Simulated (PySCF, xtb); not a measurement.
C₂H₁₂N₂Si₂, SMILES CN([SiH3])[Si@@H](C)N. Other conformers were not sampled.

Harmonic wavenumbers (cm⁻¹) from xtb with GFN2-xTB at its own minimum, in rising order: 33, 74, 141, 145, 150, 175, 189, 223, 261, 299, 325, 499, 547, 571, 609, 659, 700, 742, 764, 786, 804, 815, 825, 864, 895, 957, 1099, 1154, 1184, 1377, 1429, 1495, 1501, 1501, 1511, 1521, 2118, 2166, 2202, 2297, 2908, 2981, 2990, 3053, 3060, 3069, 3475, 3511.

Problem. What does PBE-D3(BJ)/def2-SVP in PySCF give at its own minimum? (The exact figures need the calculation; the answer reports its results.)

Solution. 36, 78, 106, 127, 155, 172, 222, 256, 282, 287, 361, 365, 541, 624, 659, 667, 682, 726, 780, 828, 865, 889, 894, 910, 923, 957, 1095, 1152, 1158, 1214, 1380, 1383, 1393, 1418, 1438, 1490, 2108, 2134, 2138, 2146, 2914, 2971, 2982, 3030, 3071, 3074, 3503, 3601. Paired by order, the mean absolute difference is 40 cm⁻¹ and the zero-point energies are 86.7 and 86.0 kcal/mol.
